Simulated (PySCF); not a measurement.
Spectrum to structure. The calculation used TDDFT CAM-B3LYP/def2-SVPD, vertical, gas phase, core orbitals frozen in the response in PySCF. Geometries: GFN2-xTB, one conformer each.

```
state  E (eV)  λ (nm)       f
   S1    5.04   246.2  0.0032
   S2    5.69   217.8   0.013
   S3    5.82   213.0   0.103
   S4    6.26   197.9  0.0004
   S5    6.64   186.7  0.0073
   S6    6.70   185.1   0.011
   S7    6.92   179.1  0.0076
   S8    6.96   178.2  0.0041
```

Triplets computed (Tamm–Dancoff): 4.34, 4.72, 4.93 eV.

Problem. Which candidate is it?
A. `CC1=NNC=C1S`
B. `N#CC1C[SiH2]C1`
C. `N[SiH]1C=CC=C1`

Solution. A. Its S1 lies at 5.04 eV; the nearest of the others has S1 at 4.19 eV. S1 is HOMO→LUMO (70%), HOMO→LUMO+3 (10%). Löwdin shares by element: HOMO sulfur 42%, carbon 31% or more, nitrogen 10% or more (atoms not listed hold the other 17%); LUMO sulfur 48%, hydrogen 28% or more, carbon 10% or more (atoms not listed hold the other 15%). At the same level the other candidates give, for their lowest levels:
- `N[SiH]1C=CC=C1`: 4.19 eV (f 0.039); 4.95 eV (f 0.013); 6.01 eV (f 0.007); 6.49 eV (f 0.009); 6.60 eV (f 0.039); T1 2.54 eV; HOMO -7.81, LUMO -0.42 eV
- `N#CC1C[SiH2]C1`: 7.08 eV (f 0.007); 7.42 eV (f 0.133); 7.65 eV (f 0.013); 7.74 eV (f 0.001); 7.76 eV (f 0.002); T1 6.36 eV; HOMO -9.99, LUMO 0.52 eV

The values belong to the conformer `[CH3:1][c:2]1[n:3][nH:4][cH:5][c:6]1[SH:7]`: H–S7–C6–C5 0°.

Run times: 3 timed runs behind this (TDDFT CAM-B3LYP/def2-SVPD; inputs of 13 atoms) took 22 to 50 s of wall time each, on one thread of Arm Neoverse N1 or Arm Neoverse V1 (where recorded). Some hosts were shared with other jobs.
